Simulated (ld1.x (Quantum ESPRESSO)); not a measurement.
**Configuration tests for Pa (TM)**

ld1.x (Quantum ESPRESSO) 7.5 input, shortened:

```
&input
   title='Pa', zed=91., rel=1, dft='PZ', iswitch=3,
   config='[Rn] 5f2 6d2 7s1 7p0'
 /
 &inputp
   pseudotype=2, tm=.true., lloc=0,
   nlcc=.true., new_core_ps=.true., rcore=0.75
 /
4
6P  2  1   6.00   0.00  2.20  2.20  0.0
6D  3  2   2.00   0.00  4.20  4.20  0.0
5F  4  3   2.00   0.00  1.10  1.10  0.0
7S  1  0   1.00   0.00  3.75  3.75  0.0
 &test
   configts(1)='5f2 6p6 6d2 7s1 7p0'
 /
```

Energies are relative to the spin-unpolarised reference configuration 5f2 6p6 6d2 7s1 7p0; without spin polarisation the order of configurations can differ from experiment. Spin-polarised rows fill each open shell by Hund’s rule, majority spin first. Not all tests gave a result: 1 of 9 tests not solved or not reliable. Left out of the table: 5f1 6p6 6d2 7s2 7p0 (solver errors, printed error -361 meV).

```csv
valence configuration,charge,ΔE all-electron (eV),error AE − PS (meV)
5f2 6p6 6d1 7s2 7p0,0,-1.893,-4.1
5f2 6p6 6d1 7s1 7p0,+1,4.913,-4.3
5f2 6p6 6d1 7s0 7p0,+2,17.030,-28
5f2 6p6 6d0 7s2 7p1,0,-0.221,-358
5f2 6p6 6d1.5 7s1.5 7p0,0,-0.965,-0.5
5f2 6p6 6d1 7s2 7p0 (spin-polarised),0,-2.574,+6.1
```

**Question.** What are ΔE and the potential's error for 5f1 6p6 6d2 7s1 7p0?

**Answer.** ΔE = 6.392 eV all-electron; the error (AE − PS) is -298 meV.

**Question.** What are ΔE and the potential's error for 5f2 6p6 6d2 7s1 7p0 (spin-polarised)?

**Answer.** ΔE = -1.590 eV all-electron; the error (AE − PS) is +25 meV.

Levels in the configuration 5f2 6p6 6d1 7s0 7p0:

```json
{"level": "5f", "all-electron (eV)": "-15.318", "pseudo (eV)": "-15.282"}
{"level": "6p", "all-electron (eV)": "-35.399", "pseudo (eV)": "-35.417"}
{"level": "6d", "all-electron (eV)": "-14.220", "pseudo (eV)": "-14.240"}
```

Cost: the run behind this took 2.8 s of wall time on one thread (processor not recorded).
